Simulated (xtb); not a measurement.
C2H5Se, charge -1, singlet, geometry from GFN2-xTB (a state made from the parent by changing its charge); GFN1-xTB (xtb).

xtb was given this input:
```
$ xtb mol.xyz --gfn 1 --chrg -1 --opt --json

# file mol.xyz
8

C     -2.04914420    -0.45445315     0.14806888
C     -0.64124593    -1.00220188     0.21913453
Se     0.71337818     0.37887409    -0.09588612
H     -2.23218711    -0.02019261    -0.83311408
H     -2.77920323    -1.24914349     0.32796763
H     -2.18435615     0.32680510     0.89383038
H     -0.48249987    -1.77457165    -0.53654602
H     -0.43427087    -1.42468630     1.20476971
```

Task: Write the output that xtb gives for this input, abridged.

Result: 
```
   ID    Z sym.   atoms
    1    6 C      1, 2
    2   34 Se     3
    3    1 H      4-8

           -------------------------------------------------
          |                Calculation Setup                |
           -------------------------------------------------

           -------------------------------------------------
          |                 G F N 1 - x T B                 |
           -------------------------------------------------

          ...................................................
          :                      SETUP                      :
          :.................................................:
          :  # basis functions                  28          :
          :  # atomic orbitals                  27          :
          :  # shells                           17          :
          :  # electrons                        20          :
          :  # halogen bonds                     0          :
          :  max. iterations                   250          :
          :  Hamiltonian                  GFN1-xTB          :
          :  restarted?                      false          :
          :  GBSA solvation                  false          :
          :  PC potential                    false          :
          :  electronic temp.          300.0000000     K    :
          :  accuracy                    1.0000000          :
          :  -> integral cutoff          0.2500000E+02      :
          :  -> integral neglect         0.1000000E-07      :
          :  -> SCF convergence          0.1000000E-05 Eh   :
          :  -> wf. convergence          0.2000000E-04 e    :
          :  Broyden damping             0.4000000          :
          :  net charge                         -1          :
          :  unpaired electrons                  0          :
          ...................................................

 iter      E             dE          RMSdq      gap      omega  full diag
   1    -10.5065282 -0.105065E+02  0.732E+00    3.86       0.0  T
   2    -10.5194242 -0.128959E-01  0.445E+00    3.45       1.0  T
   3    -10.5200303 -0.606089E-03  0.620E-01    3.37       1.0  T
   4    -10.5207252 -0.694871E-03  0.546E-02    3.48       1.0  T
   5    -10.5207355 -0.103224E-04  0.170E-02    3.45       2.1  T
   6    -10.5207363 -0.807899E-06  0.336E-03    3.45      10.5  T
   7    -10.5207363 -0.276305E-07  0.768E-04    3.44      46.0  T
   8    -10.5207363 -0.209250E-08  0.460E-05    3.44     768.5  T
   9    -10.5207363 -0.305000E-11  0.168E-05    3.44    2108.2  T

   *** convergence criteria satisfied after 9 iterations ***

         :::::::::::::::::::::::::::::::::::::::::::::::::::::
         ::                     SUMMARY                     ::
         :::::::::::::::::::::::::::::::::::::::::::::::::::::
         :: total energy             -10.422346635768 Eh    ::
         :: gradient norm              0.022606810945 Eh/a0 ::
         :: HOMO-LUMO gap              3.444897091860 eV    ::
         ::.................................................::
         :: SCC energy               -10.520736317452 Eh    ::
         :: -> electrostatic           0.142046196451 Eh    ::
         :: repulsion energy           0.100524498322 Eh    ::
         :: dispersion energy         -0.002134816639 Eh    ::
         :: halogen bond corr.         0.000000000000 Eh    ::
         :: add. restraining           0.000000000000 Eh    ::
         :: total charge              -1.000000000000 e     ::
         :::::::::::::::::::::::::::::::::::::::::::::::::::::

      -----------------------------------------------------------
     |                   =====================                   |
     |                        A N C O P T                        |
     |                   =====================                   |
     |               Approximate Normal Coordinate               |
     |                Rational Function Optimizer                |
      -----------------------------------------------------------
      -----------------------------------------------------------
     |                   =====================                   |
     |                        A N C O P T                        |
     |                   =====================                   |
     |               Approximate Normal Coordinate               |
     |                Rational Function Optimizer                |
      -----------------------------------------------------------

          ...................................................
          :                      SETUP                      :
          :.................................................:
          :   optimization level            normal          :
          :   max. optcycles                   200          :
          :   ANC micro-cycles                  20          :
          :   degrees of freedom                18          :
          :.................................................:
          :   RF solver                   davidson          :
          :   write xtbopt.log                true          :
          :   linear?                        false          :
          :   energy convergence         0.5000000E-05 Eh   :
          :   grad. convergence          0.1000000E-02 Eh/α :
          :   maxmium RF displ.          1.0000000          :
          :   Hlow (freq-cutoff)         0.1000000E-01      :
          :   Hmax (freq-cutoff)         5.0000000          :
          :   S6 in model hess.         20.0000000          :
          ...................................................

generating ANC from exact Hessian ...
Using Lindh-Hessian (1995)
 Shifting diagonal of input Hessian by    0.0000000000000000
 Lowest  eigenvalues of input Hessian
    0.000000    0.000000    0.000000    0.000000    0.000000    0.000000
    0.010230    0.013778    0.034877    0.043528    0.046874    0.069786
    0.089359    0.100040    0.130867    0.133196    0.159482    0.300081
[...]
 * total energy  :   -10.4223466 Eh     change       -0.5861978E-12 Eh
 * total energy  :   -10.4237035 Eh     change       -0.1356886E-02 Eh
 * total energy  :   -10.4239053 Eh     change       -0.2017404E-03 Eh
 * total energy  :   -10.4239202 Eh     change       -0.1495227E-04 Eh
 * total energy  :   -10.4239236 Eh     change       -0.3412755E-05 Eh
   *** GEOMETRY OPTIMIZATION CONVERGED AFTER 5 ITERATIONS ***
[...]
          :  electronic temp.          300.0000000     K    :
          :  accuracy                    1.0000000          :
          :  -> integral cutoff          0.2500000E+02      :
          :  -> integral neglect         0.1000000E-07      :
          :  -> SCF convergence          0.1000000E-05 Eh   :
          :  -> wf. convergence          0.2000000E-04 e    :
          :  Broyden damping             0.4000000          :
          :  net charge                         -1          :
          :  unpaired electrons                  0          :
          ...................................................

 iter      E             dE          RMSdq      gap      omega  full diag
   1    -10.5166968 -0.105167E+02  0.960E-07    3.57       0.0  T
   2    -10.5166968 -0.888178E-14  0.412E-07    3.57   85861.0  T
   3    -10.5166968 -0.177636E-14  0.105E-07    3.57  100000.0  T

   *** convergence criteria satisfied after 3 iterations ***

         :::::::::::::::::::::::::::::::::::::::::::::::::::::
         ::                     SUMMARY                     ::
         :::::::::::::::::::::::::::::::::::::::::::::::::::::
         :: total energy             -10.423923627102 Eh    ::
         :: gradient norm              0.000474124909 Eh/a0 ::
         :: HOMO-LUMO gap              3.573732965539 eV    ::
         ::.................................................::
         :: SCC energy               -10.516696841282 Eh    ::
         :: -> electrostatic           0.140729011402 Eh    ::
         :: repulsion energy           0.094909942735 Eh    ::
         :: dispersion energy         -0.002136728555 Eh    ::
         :: halogen bond corr.         0.000000000000 Eh    ::
         :: add. restraining           0.000000000000 Eh    ::
         :: total charge              -1.000000000000 e     ::
         :::::::::::::::::::::::::::::::::::::::::::::::::::::

           -------------------------------------------------
          |                Property Printout                |
           -------------------------------------------------

    * Orbital Energies and Occupations

         #    Occupation            Energy/Eh            Energy/eV
      -------------------------------------------------------------
         1        2.0000           -0.4860513             -13.2261
         2        2.0000           -0.4292881             -11.6815
         3        2.0000           -0.3751243             -10.2077
         4        2.0000           -0.3281192              -8.9286
         5        2.0000           -0.3241788              -8.8214
         6        2.0000           -0.2702409              -7.3536
         7        2.0000           -0.2611516              -7.1063
         8        2.0000           -0.1820043              -4.9526
         9        2.0000           -0.0635771              -1.7300
        10        2.0000           -0.0617299              -1.6798 (HOMO)
        11                          0.0696023               1.8940 (LUMO)
        12                          0.0975086               2.6533
        13                          0.1256134               3.4181
        14                          0.1316379               3.5820
        15                          0.1483063               4.0356
        16                          0.1687254               4.5913
        17                          0.2827713               7.6946
        18                          0.2988382               8.1318
        19                          0.3035417               8.2598
        20                          0.3091476               8.4123
        21                          0.3778357              10.2814
       ...                                ...                  ...
        27                          0.6453183              17.5600
      -------------------------------------------------------------
                  HL-Gap            0.1313323 Eh            3.5737 eV
             Fermi-level            0.0039362 Eh            0.1071 eV

  Mulliken/CM5 charges         n(s)   n(p)   n(d)
     1C    -0.07372 -0.22224   1.007  3.067  0.000
     2C    -0.05365 -0.16119   1.043  3.011  0.000
     3Se   -0.63371 -0.63771   1.963  4.715 -0.044
     4H    -0.03019  0.02182   1.030  0.000  0.000
     5H    -0.04859  0.00080   1.049  0.000  0.000
     6H    -0.03019  0.02182   1.030  0.000  0.000
     7H    -0.06497 -0.01165   1.065  0.000  0.000
     8H    -0.06497 -0.01165   1.065  0.000  0.000

Wiberg/Mayer (AO) data.
largest (>0.10) Wiberg bond orders for each atom

 ---------------------------------------------------------------------------
     #   Z sym  total        # sym  WBO       # sym  WBO       # sym  WBO
 ---------------------------------------------------------------------------
     1   6 C    3.985 --     2 C    1.018     6 H    0.988     4 H    0.988
                             5 H    0.983
     2   6 C    3.941 --     1 C    1.018     7 H    0.995     8 H    0.995
                             3 Se   0.924
     3  34 Se   1.091 --     2 C    0.924
     4   1 H    1.059 --     1 C    0.988
     5   1 H    1.016 --     1 C    0.983
     6   1 H    1.059 --     1 C    0.988
     7   1 H    1.037 --     2 C    0.995
     8   1 H    1.037 --     2 C    0.995
 ---------------------------------------------------------------------------

Topologies differ in total number of bonds
Writing topology from bond orders to xtbtopo.mol

 dipole moment from electron density (au)
     X       Y       Z
  -0.3587  -0.2507   0.0603  total (Debye):    1.123

optimized geometry written to: xtbopt.xyz

           -------------------------------------------------
          | TOTAL ENERGY              -10.423923627102 Eh   |
          | GRADIENT NORM               0.000474124909 Eh/α |
          | HOMO-LUMO GAP               3.573732965539 eV   |
           -------------------------------------------------

normal termination of xtb
```
